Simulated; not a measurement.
The curium ion Cm9+ is in [Rn] 5f1. All-electron calculation, scalar-relativistic Kohn-Sham, PBEsol, spin-polarised, spherical densities, finite nucleus; Fermi nuclear charge, rms radius of each element as measured or else 0.836 A^(1/3) + 0.57 fm. Program: a radial shooting solver on a logarithmic mesh with Libxc functionals. Open shells are filled with parallel spins first. One electron is removed from 6p, 6s, 5d, 5f in turn, with full relaxation. Which removal costs least, and what does each cost?

Answer. 6p 150.03 eV; 5f 150.83 eV; 6s 189.57 eV; 5d 274.90 eV. The 6p electron leaves first.

Time and hardware: 5 timed runs behind this took 0.31 to 0.33 s of wall time each (median 0.33 s), on one thread (processor not recorded).
